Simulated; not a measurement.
All-electron atom: Rn XIX in [Kr] 4d10 4f14 5s2 5p5 7p1 (not the ground configuration).

All-electron calculation, scalar-relativistic Kohn-Sham, PBE, spin-polarised, spherical densities, finite nucleus; open shells are filled with parallel spins first (spin-orbit coupling, left out, can overturn this in heavy ions); Fermi nuclear charge, rms radius 5.6915 fm. Program: a radial shooting solver on a logarithmic mesh with Libxc functionals.

Energy parts (Ry):
total: -46852.6593
kinetic: 53721.3713
electron-nucleus: -115496.7534
Hartree: 15730.4207
exchange-correlation: -807.6979

Orbitals (lengths in bohr, moments of r in powers of bohr; r(max) is where P^2 peaks):
| orbital | occ. | eigenvalue (Ry) | <r^2> | r(max) |
|---|---|---|---|---|
| 1s up | 1 | -7274.001 | 0.0003153 | 0.009128 |
| 1s down | 1 | -7273.979 | 0.0003153 | 0.009128 |
| 2s up | 1 | -1349.592 | 0.004752 | 0.05342 |
| 2s down | 1 | -1349.580 | 0.004752 | 0.05342 |
| 2p up | 3 | -1149.556 | 0.004117 | 0.04490 |
| 2p down | 3 | -1149.539 | 0.004117 | 0.04490 |
| 3s up | 1 | -353.3612 | 0.03044 | 0.1507 |
| 3s down | 1 | -353.3477 | 0.03044 | 0.1507 |
| 3p up | 3 | -296.7487 | 0.03191 | 0.1518 |
| 3p down | 3 | -296.7335 | 0.03191 | 0.1518 |
| 3d up | 5 | -242.4676 | 0.02645 | 0.1238 |
| 3d down | 5 | -242.4527 | 0.02645 | 0.1238 |
| 4s up | 1 | -106.3249 | 0.1426 | 0.3369 |
| 4s down | 1 | -106.3007 | 0.1426 | 0.3369 |
| 4p up | 3 | -87.70556 | 0.1637 | 0.3568 |
| 4p down | 3 | -87.67982 | 0.1637 | 0.3568 |
| 4d up | 5 | -67.23630 | 0.1798 | 0.3607 |
| 4d down | 5 | -67.20650 | 0.1796 | 0.3607 |
| 4f up | 7 | -44.91900 | 0.1858 | 0.3180 |
| 4f down | 7 | -44.88411 | 0.1853 | 0.3180 |
| 5s up | 1 | -41.98406 | 0.5875 | 0.7005 |
| 5s down | 1 | -41.84085 | 0.5869 | 0.6998 |
| 5p up | 3 | -35.87982 | 0.7030 | 0.7646 |
| 5p down | 2 | -35.72856 | 0.7031 | 0.7641 |
| 7p up | 1 | -12.82125 | 5.184 | 2.294 |

The highest occupied level is 7p up at -174.44 eV. The density falls to 0.001 e/bohr^3 at r = 3.24 bohr. Spin moment in Bohr magnetons: 2. The electron density at the nucleus is 4.094e+06 e/bohr^3 (large components only). Summed over all electrons, <r^2> = 16.09 bohr^2, which gives a Langevin (diamagnetic) susceptibility term of -12.7 x 10^-6 cm^3/mol. The spin density at the nucleus is -14.76 e/bohr^3 (1s -7.14, 2s 2.09, 3s 2.72, 4s 1.50, 5s -13.92).

Time and hardware: the calculation behind this took 0.21 s on one thread (processor not recorded).
